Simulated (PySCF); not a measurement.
Gas-phase XPS of BCl2Ph, computed

Species: BCl2Ph, C6H5BCl2.
Structure used (PBE0-D3(BJ)/def2-SVP), in Å, numbered top down from 1:
```
atom  x, y, z in Å
B1     1.2234    2.0320   -0.0203
Cl2    2.0397    2.6282    1.4178
Cl3    1.3569    3.0046   -1.4781
C4     0.4251    0.7066   -0.0048
C5     0.3542   -0.0820    1.1587
C6    -0.3609   -1.2748    1.1739
C7    -1.0241   -1.7018    0.0227
C8    -0.9692   -0.9353   -1.1421
C9    -0.2504    0.2553   -1.1542
H10    0.8726    0.2526    2.0605
H11   -0.4034   -1.8757    2.0853
H12   -1.5874   -2.6385    0.0333
H13   -1.4891   -1.2697   -2.0429
H14   -0.2068    0.8546   -2.0667
```

Computed with delta-SCF UKS SCAN, pcX-2 on the ionised atom, pcseg-1 elsewhere, spin-free X2C in PySCF. Each binding energy is the total energy of the core-ionised species, with the hole localised on one atom, minus that of the ground state; both are solved self-consistently, so orbital relaxation is included.

Problem. Give the core binding energies atom by atom.

Solution. 
| atom(s) | environment | level | binding energy (eV) | 2p1/2 (eV) | above the level's lowest (eV) | count |
| --- | --- | --- | --- | --- | --- | --- |
| B1 | boron bonded to C and 2 Cl | B 1s | 197.64 | – | 0.00 | 1 |
| Cl2/Cl3 | chlorine bonded to B | Cl 2p3/2 | 206.18 | 207.83 | 0.00 | 2 |
| C4 | carbon bonded to B and 2 C | C 1s | 290.36 | – | 0.00 | 1 |
| C5/C9 | carbon bonded to 2 C and H | C 1s | 290.55 | – | +0.19 | 2 |
| C6/C8 | carbon bonded to 2 C and H | C 1s | 290.59 | – | +0.23 | 2 |
| C7 | carbon bonded to 2 C and H | C 1s | 290.65 | – | +0.29 | 1 |
| Cl2/Cl3 | chlorine bonded to B | Cl 1s | 2828.77 | – | 0.00 | 2 |

Lowest listed C 1s: C4, bonded to 2 C and B. Highest, 0.29 eV above it: C7, bonded to 2 C and H. The values 290.55 and 290.59 eV lie too close for their order to be trusted.

Problem. Give the binding energy of C 1s of C5/C9 in hartree and in kJ/mol.

Solution. 290.55 eV = 10.6775 Eh = 28034 kJ/mol.

The first atom of each set that the bonding makes equivalent was ionised and stands for the set. The unrestricted hole states depart most from a pure doublet (⟨S²⟩ = 0.75; over 0.85 named) for B 1s of B1 (0.92), which makes this value less certain. Spin–orbit and ligand-field terms were added within each 2p shell after the spin-free SCF. 2p1/2 minus 2p3/2 (ligand field included): Cl 1.65 eV. Isolated species at its PBE0-D3(BJ)/def2-SVP geometry (one conformer only).

Time: 4.1 min of wall time; peak memory 0.76 GiB. Hardware: one thread, Intel Xeon at 2.50 GHz (x86_64), on a shared host.
